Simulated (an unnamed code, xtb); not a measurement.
One start, two levels: C5H10, drawn as [CH][C@H](C)CC.

```xyz
15

C     -0.0679     1.2250    -1.3017
C      1.3015    -0.6707     0.7925
C     -0.9966    -1.4030     1.3998
C     -0.1483    -0.7642     0.3048
C     -0.7276     0.6174    -0.0634
H     -0.6103     2.1493    -1.5924
H     -0.1057     0.5118    -2.1524
H      0.9870     1.4979    -1.0925
H      1.6577    -1.6698     1.1248
H      1.3857     0.0390     1.6436
H      1.9693    -0.3357    -0.0278
H     -2.0280    -1.5983     1.0360
H     -0.1825    -1.4305    -0.5853
H     -1.8140     0.5119    -0.2780
H     -0.6201     1.3198     0.7923
```
Charge 0, spin multiplicity 1.

With GFN2-xTB in xtb 6.7.1 the first stationary point (minimum) lies 6.64 kcal/mol below the start; the intended bonds are there; point group C1.

What does PBE0-D3(BJ)/def2-TZVP, restricted (unnamed code) give from the same start?

A different structure: the first stationary point (minimum) lies 84.4 kcal/mol below the start; it rearranges (lost C5–H15; formed C3–C5, C3–H15), SMILES C[C@@H]1C[C@@H]1C; point group Cs.
Bonds (Å): C1–C5 1.502, C1–H6 1.093, C1–H7 1.094, C1–H8 1.091, C2–C4 1.502, C2–H9 1.093, C2–H10 1.091, C2–H11 1.094, C3–C4 1.501, C3–C5 1.501, C3–H12 1.083, C3–H15 1.085, C4–C5 1.503, C4–H13 1.086 (the first ones only); angles (°): C5–C1–H6 110.7, C5–C1–H7 111.4, C5–C1–H8 111.9, H6–C1–H7 107.7, H6–C1–H8 107.2, H7–C1–H8 107.7, C4–C2–H9 110.7, C4–C2–H10 111.9, C4–C2–H11 111.5, H9–C2–H10 107.2, H9–C2–H11 107.7, H10–C2–H11 107.7, C4–C3–C5 60.1, C4–C3–H12 119.2 (the first ones only). GFN2-xTB: The multiplicity was held at 1; other spin states were not compared, and one may lie lower.
PBE0-D3(BJ): Another start of this set ends 4.49 kcal/mol lower at this level (C=C(C)CC; C1). Bonds are judged by distance (1.2 times the sum of covalent radii, 1.32 for bridging hydrogen, 1.5 where pieces are held stiffly; atoms across a flat four-ring of two O, N, S or halogen bridges, and doubly bridged s-block atoms, are not joined).
